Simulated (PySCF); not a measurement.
Geometry:
| atom | x (Å) | y (Å) | z (Å) |
| --- | --- | --- | --- |
| W1 | -0.117 | -0.112 | 0.860 |
| S2 | -0.366 | -0.338 | 2.971 |
| O3 | 1.746 | -0.255 | 0.636 |
| C4 | 2.699 | 0.253 | -0.237 |
| H5 | 2.645 | -0.237 | -1.226 |
| H6 | 3.705 | 0.081 | 0.180 |
| H7 | 2.542 | 1.338 | -0.368 |
| O8 | 0.170 | 1.723 | 0.422 |
| C9 | -0.652 | 2.849 | 0.423 |
| H10 | -1.705 | 2.573 | 0.236 |
| H11 | -0.319 | 3.553 | -0.358 |
| H12 | -0.599 | 3.357 | 1.401 |
| O13 | -1.883 | 0.127 | 0.256 |
| C14 | -2.569 | -0.095 | -0.931 |
| H15 | -2.237 | 0.594 | -1.729 |
| H16 | -3.648 | 0.060 | -0.765 |
| H17 | -2.402 | -1.133 | -1.269 |
| O18 | -0.245 | -1.807 | -0.003 |
| C19 | 0.598 | -2.913 | -0.096 |
| H20 | 1.655 | -2.619 | 0.026 |
| H21 | 0.469 | -3.399 | -1.077 |
| H22 | 0.351 | -3.645 | 0.692 |

scalar relativity only through the core potential, fast rotation and ring inversion assumed for equivalent nuclei, one computed conformer, no solvent. Geometry: PBE0-D3(BJ)/def2-SVP; GIAO PBE0/pcSseg-1 (def2-TZVP on W) shieldings; PySCF 2.14.0 with density-fitted response routines.

Referencing at the same level of theory: TMS for 13C (σ = 184.41 ppm), 1H (σ = 31.27 ppm); 33S (σ = 495.66 ppm) vs CS2; 17O (σ = 334.56 ppm) against H2O.

| atoms | nucleus | count | δ (ppm) |
| --- | --- | --- | --- |
| S2 | 33S | 1 | 758 |
| C4/C9/C14/C19 | 13C | 4 | ? |
| H5/H6/H7/H10/H11/H12/H15/H16/H17/H20/H21/H22 | 1H | 12 | ? |
| O3/O8/O13/O18 | 17O | 4 | 265.7 |

Q: Fill in the missing shifts.

A: 
- C4/C9/C14/C19: 65.6 ppm, carbon bonded to O, 3 H
- H5/H6/H7/H10/H11/H12/H15/H16/H17/H20/H21/H22: 4.14 ppm, hydrogen on a carbon bonded to O

W is described by an effective core potential, so it has no shielding of its own here; spin–orbit effects on the atoms bonded to it, which can be large, are absent, and the values of these neighbours are rough. Shifts are as computed, not scaled to solution data. Of 1309 compounds with measured shifts, 239 miss one by over three times the rms of a fit or turn the order of signals round; such compounds aren't used in these exercises. The averaged O atoms aren't alike in the static structure (σ from 48 to 89 ppm); the average presumes fast exchange among these sites. Unscaled 17O shifts of doubly bonded oxygen tend to come out too high, by tens of ppm or more. Experimental scales use liquid or dissolved standards, which lie at an offset from isolated H2O (liquid H2O: subtract about 36 ppm).

Cost: the PBE0/pcSseg-1 W:def2-TZVP NMR shielding run behind this (22 atoms in its input) needed 1.7 min on one thread of Arm Neoverse V1, with a peak memory of 1.5 GiB. The host was shared with other jobs.
